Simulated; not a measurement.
Species: CH2B2O, SMILES `BC1OB=1` with one electron removed (charge 1, multiplicity 2), formula CH₂B₂O.

Question: How many basis functions does frozen-core CCSD(T)/cc-pVTZ // r2SCAN-D4/def2-TZVP use, how many core orbitals are frozen, and how many electrons are correlated?

Answer: 148 basis functions and 4 frozen orbitals, which leaves 17 correlated electrons. Core time is of the order of minutes.
